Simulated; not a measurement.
Basis sets compared for cis-MnBr(CO)4(phosphinine) (C₉H₅BrMnO₄P). The state is a singlet with charge 0. Geometry PBE-D4/def2-SVP. The program on 2 threads of AMD EPYC 7R13 on a shared host and a share (18 GiB) of an NVIDIA H100 80GB HBM3; times are rough, and most runs start from earlier orbitals.

```xyz
21

Br    2.166    1.662   -1.747
C    -1.685   -0.256   -2.035
C    -1.048   -0.996    1.167
C    -0.854   -1.300    2.521
C     0.255   -0.868    3.270
C     1.287   -0.080    2.727
C     1.327    0.354    1.397
C    -0.123    1.067   -3.679
C     0.887   -0.961   -2.371
C    -0.750    2.187   -1.401
Mn   -0.095    0.544   -1.939
O    -2.724   -0.784   -2.083
O    -0.142    1.399   -4.787
O     1.520   -1.888   -2.643
O    -1.136    3.223   -1.067
P     0.082   -0.043    0.262
H    -1.944   -1.368    0.645
H    -1.618   -1.915    3.026
H     0.317   -1.157    4.330
H     2.119    0.216    3.388
H     2.159    0.967    1.018
```

Single mean-field runs in def2-TZVP are fitted with def2-universal-jkfit. The restricted singlet is unstable towards broken spin symmetry in Hartree–Fock (as tested in another run); at PBE-D4/def2-SVP, PBE-D4/def2-TZVP, PBE0-D4/def2-SVP, PBE0-D4/def2-TZVP this wasn't settled. No other spin state of charge 0 was run.

Binding counts from free atoms (Br doublet, C triplet, Mn sextet, O triplet, P quartet, H doublet) in the same basis, without a counterpoise term.

```csv
level,functions,energy (Eh),HOMO (eV),LUMO (eV),binding per atom (eV),wall time
PBE-D4/def2-SVP,288,-4711.0435,-5.55,-2.91,5.41,2.2 s
PBE0-D4/def2-SVP,288,-4711.0920,-6.80,-2.19,5.08,2.7 s
```

(1) Estimate the rows for PBE-D4/def2-TZVP (with forces), PBE0-D4/def2-TZVP.

Answers

(1) 
| level | functions | energy (Eh) | HOMO (eV) | LUMO (eV) | binding per atom (eV) | wall time |
| --- | --- | --- | --- | --- | --- | --- |
| PBE-D4/def2-TZVP (with forces) | 563 | -4712.3648 | -5.79 | -3.02 | 5.34 | 3.7 s |
| PBE0-D4/def2-TZVP | 563 | -4712.4086 | -6.99 | -2.25 | 5.02 | 2.8 s |
